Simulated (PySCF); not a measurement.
H₄Ge, charge +1, doublet, at a GFN2-xTB geometry (a state made from the parent by changing its charge; the spin is typed, not shown lowest), with bond 2-1 at 1.4 times its length. Base run: PySCF with CASSCF(5,5)/6-31G*.

The PySCF input:
```python
from pyscf import gto, scf, mcscf
import numpy

mol = gto.M(
    atom='''
Ge   -0.000000   -0.000000   -0.000000
H    -0.972700   -0.867947   -1.705389
H     0.643566   -0.620551    1.245662
H    -1.204931    0.685898    0.654691
H     1.256151    0.554615   -0.682217
''',
    basis='6-31g*',
    charge=1,
    spin=1,
    verbose=3,
)

mf = scf.ROHF(mol)
mf.kernel()
mc = mcscf.CASSCF(mf, 5, 5)
mc.fix_spin_(ss=0.75)
mc.kernel()
occ = numpy.linalg.eigvalsh(mc.fcisolver.make_rdm1(mc.ci, mc.ncas, mc.nelecas))[::-1]
ss = mc.fcisolver.spin_square(mc.ci, mc.ncas, mc.nelecas)[0]
print('natural occupations', occ.round(4), ' <S^2>', round(ss, 4))
```

Variants of this job, named by their change:

```json
[
 {"change": "base", "ΔE vs base (mEh)": "0.000", "natural occupations": "1.98 1.97 1.00 0.03 0.02", "<S^2> of the state": "0.75"},
 {"change": "active space = 9 electrons, 7 orbitals", "ΔE vs base (mEh)": "(withheld)", "natural occupations": "(withheld)", "<S^2> of the state": "0.75"},
 {"change": "active space = 3 electrons, 5 orbitals", "ΔE vs base (mEh)": "4.316", "natural occupations": "1.97 1.00 0.03 0.00 0.00", "<S^2> of the state": "0.75"},
 {"change": "orbitals = fixed (CASCI); correction = SC-NEVPT2", "ΔE vs base (mEh)": "-245.6", "natural occupations": "1.99 1.99 1.00 0.01 0.01", "<S^2> of the state": "0.75"},
 {"change": "correction = SC-NEVPT2", "ΔE vs base (mEh)": "(withheld)", "natural occupations": "1.98 1.97 1.00 0.03 0.02", "<S^2> of the state": "0.75"},
 {"change": "fix_spin_ = off", "ΔE vs base (mEh)": "0.000", "natural occupations": "1.98 1.97 1.00 0.03 0.02", "<S^2> of the state": "0.75"},
 {"change": "active space = 7 electrons, 8 orbitals", "ΔE vs base (mEh)": "-32.509", "natural occupations": "1.98 1.96 1.95 1.00 0.05 0.03 0.02 0.01", "<S^2> of the state": "0.75"},
 {"change": "state_average = 2 states", "ΔE vs base (mEh)": "10.677", "natural occupations": "-", "<S^2> of the state": "-"},
 {"change": "orbitals = fixed (CASCI)", "ΔE vs base (mEh)": "(withheld)", "natural occupations": "1.99 1.99 1.00 0.01 0.01", "<S^2> of the state": "0.75"},
 {"change": "solver = newton", "ΔE vs base (mEh)": "0.000", "natural occupations": "1.98 1.97 1.00 0.03 0.02", "<S^2> of the state": "0.75"},
 {"change": "conv_tol = 1e-5", "ΔE vs base (mEh)": "0.000", "natural occupations": "1.98 1.97 1.00 0.03 0.02", "<S^2> of the state": "0.75"}
]
```

**Question.** What belongs in the gaps?

**Answer.** 
- active space = 9 electrons, 7 orbitals, ΔE vs base (mEh): -9.005
- active space = 9 electrons, 7 orbitals, natural occupations: 2.00 2.00 1.98 1.96 1.00 0.03 0.03
- correction = SC-NEVPT2, ΔE vs base (mEh): -248.8
- orbitals = fixed (CASCI), ΔE vs base (mEh): 18.844

Active orbitals are taken around the Fermi level unless the row says otherwise; CASSCF can end in different local minima, and two programs can end on different orbitals. State-averaged rows give the lowest state.

Open shells are given as the SCF converged; they aren't shown to be the lowest states, and a large step between rows can be another state.
